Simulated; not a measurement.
`CC(C)[O][GaH2]` and `BOC(C)C` differ in one element.

PBE0-D4/def2-TZVP geometries, multiplicity 1. Each molecule was computed in one conformer, which needn't be the lowest.

Scalar relativity is left out up to krypton.

```json
{"property": "LUMO energy (B3LYP/def2-TZVPP) / eV", "`CC(C)[O][GaH2]`": "-1.43"}
{"property": "ideal-gas entropy at 298 K and 1 bar (rigid rotor, harmonic PBE0-D4/def2-TZVP) / J/(mol·K)", "`CC(C)[O][GaH2]`": "358"}
{"property": "size of the dipole moment (B3LYP/def2-TZVPP) / D", "`CC(C)[O][GaH2]`": "1.14"}
{"property": "LUMO energy (PBE/def2-TZVPP) / eV", "`CC(C)[O][GaH2]`": "-1.94"}
{"property": "size of the dipole moment (ωB97M-V/def2-TZVPP) / D", "`CC(C)[O][GaH2]`": "1.15"}
{"property": "HOMO–LUMO gap (PBE0/def2-TZVPP) / eV", "`CC(C)[O][GaH2]`": "6.56"}
```

Q: Give the same properties after the change, and the shifts. (Estimate.)

A: The calculation gave: 
```csv
property,`BOC(C)C`,shift
LUMO energy (B3LYP/def2-TZVPP) / eV,-0.53,0.90
"ideal-gas entropy at 298 K and 1 bar (rigid rotor, harmonic PBE0-D4/def2-TZVP) / J/(mol·K)",330,-28
size of the dipole moment (B3LYP/def2-TZVPP) / D,1.83,0.69
LUMO energy (PBE/def2-TZVPP) / eV,-1.27,0.67
size of the dipole moment (ωB97M-V/def2-TZVPP) / D,1.83,0.68
HOMO–LUMO gap (PBE0/def2-TZVPP) / eV,8.19,1.63
```

With PBE0 the HOMO falls by 0.76 eV and the LUMO rises by 0.87 eV, so the gap widens by about 1.63 eV. PBE moves the HOMO by -0.68 eV and ωB97M-V by -0.83 eV. Dipoles are sizes alone; their direction can turn. Modes under 60 cm⁻¹, often nearly free rotors, make the harmonic entropy too high.

Positive LUMOs are unbound, so they and the gaps depend on the basis.

B3LYP here is the variant with VWN-RPA as its local correlation; programs differ in this.

Wall-clock times of runs on species here (14 atoms): PBE0-D4/def2-TZVPP single point (2 runs), 2.9 to 14 s each; B97M-V/def2-TZVPP single point (2 runs), 8.5 to 25 s each; wB97M-V/def2-TZVPP single point (2 runs), 11 to 34 s each; PBE0-D4/def2-TZVP relaxation (2 runs), 18 s to 6.4 min each; PBE0-D4/def2-TZVP vibrational analysis (2 runs), 2.8 to 12 min each. They ran on 4 threads of Intel Xeon at 2.5 GHz (where recorded). Some hosts were shared, so the times are rough. The program was a development build.
